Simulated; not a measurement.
Computed with an electronic-structure code on PBE0-D4/def2-TZVP structures; ΔE is electronic, products minus reactants. CBS: MP2 limit from def2 TZ/QZ plus the TZ coupled-cluster correction, frozen cores. Functionals use def2-TZVPP. One conformer a species, not always the lowest.

Reaction (adduct formation): CH₃NH₂ + `CB(Cl)Cl` → `C[NH2+][B-](C)(Cl)Cl`

```
         level  ΔE (kcal/mol)
  CAM-B3LYP-D4          -28.8
CCSD/CBS(def2)          -29.1
```

What does CCSD(T)/CBS give? (An estimate is asked.)

The calculation gave: -30.5 kcal/mol. The listed levels differ from it by 1.7, 1.4 kcal/mol.

Largest T1 diagnostic among the species: 0.011.

At CCSD(T), def2-SVP lies −1.1 kcal/mol from the extrapolated value and def2-TZVPP +0.7 kcal/mol. Leaving LDA and LC-ωPBE aside and taking each functional with its dispersion term where it has one, the values, not all of them listed here, spread over 5.7 kcal/mol, from PBE-QIDH to B2PLYP. LDA lies −13.3 kcal/mol from PBE without D4.

CCSD(T)/CBS has its own doubt, a few kJ/mol and more with outer-core shells, so smaller differences from it don't rank the levels.

Wall times of runs on species here (7 to 14 atoms): CCSD(T)/def2-SVP single point (3 runs), 0.6 to 16 s each; PBE0-D4/def2-TZVP vibrational analysis (3 runs), 25 s to 6 min each. They ran on 2 to 4 threads of Arm Neoverse V1 or Arm Neoverse V2 (where recorded). Some hosts were shared, and the program was a development build.
